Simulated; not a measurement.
All-electron atom: Pt2+ in [Xe] 4f14 5d8. Method: scalar-relativistic Kohn-Sham, PBE, spin-polarised, spherical densities, finite nucleus; open shells are filled with parallel spins first (spin-orbit coupling, left out, can overturn this in heavy ions); Fermi nuclear charge, rms radius 5.427 fm; computed with a radial shooting solver on a logarithmic mesh with Libxc functionals.

X-ray form factor f0, the Fourier transform of the density (f0(0) = 76):

| sin(theta)/lambda (1/angstrom) | f0 (electrons) |
|---|---|
| 0.05 | 75.232 |
| 0.1 | 73.084 |
| 0.15 | 69.941 |
| 0.2 | 66.259 |
| 0.25 | 62.418 |
| 0.3 | 58.672 |
| 0.4 | 51.917 |
| 0.5 | 46.269 |
| 0.6 | 41.537 |
| 0.8 | 33.902 |
| 1 | 27.899 |
| 1.25 | 22.304 |
| 1.5 | 18.583 |
| 2 | 14.527 |

Run time: the calculation behind this took 0.36 s of wall time on one thread (processor not recorded).
